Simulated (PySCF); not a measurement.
Isomers of [C7H8F3]+ (charge +1), from PBE0-D3(BJ)/def2-SVP geometry optimisation, gas phase in PySCF. One conformer each, no zero-point energy, no frequencies.

Task: Which is lower in electronic energy at this level?
A. `CC1=C[CH+]C[C@@H]1C(F)(F)F`: A = 2041, B = 1232, C = 917.2 MHz, dipole 7.39 D
B. `[CH2:1]=[CH:2][C+:3]([CH3:4])[CH2:5][C:6]([F:7])=[C:8]([F:9])[F:10]` (charge +1) with C1–C2–C3–C4 168°, C2–C3–C5–C6 -101°, C3–C5–C6–F7 -93°: A = 1662, B = 1217, C = 836.4 MHz, dipole 5.46 D

Result: A. That is `C(F)(F)([C@H]1C[CH+]C=C1C)F`, 53.3 kcal/mol below the other.

| SMILES | mapped SMILES | E (Eh) | relative (kcal/mol) | relative (kJ/mol) | dipole about centre of mass (D) |
| --- | --- | --- | --- | --- | --- |
| CC1=C[CH+]C[C@@H]1C(F)(F)F | [CH3:1][C:2]1=[CH:3][CH+:4][CH2:5][C@@H:6]1[C:7]([F:8])([F:9])[F:10] | -569.79780 | 0.0 | 0.0 | 7.39 |
| C=C[C+](C)CC(F)=C(F)F | [CH2:1]=[CH:2][C+:3]([CH3:4])[CH2:5][C:6]([F:7])=[C:8]([F:9])[F:10] | -569.71283 | 53.3 | 223.1 | 5.46 |

Cost: of two timed runs behind this (PBE0-D3(BJ)/def2-SVP geometry optimisation; inputs of 18 atoms), the shorter needed 3.4 min of wall time and the longer 8.3 min, on one thread (processor not recorded).
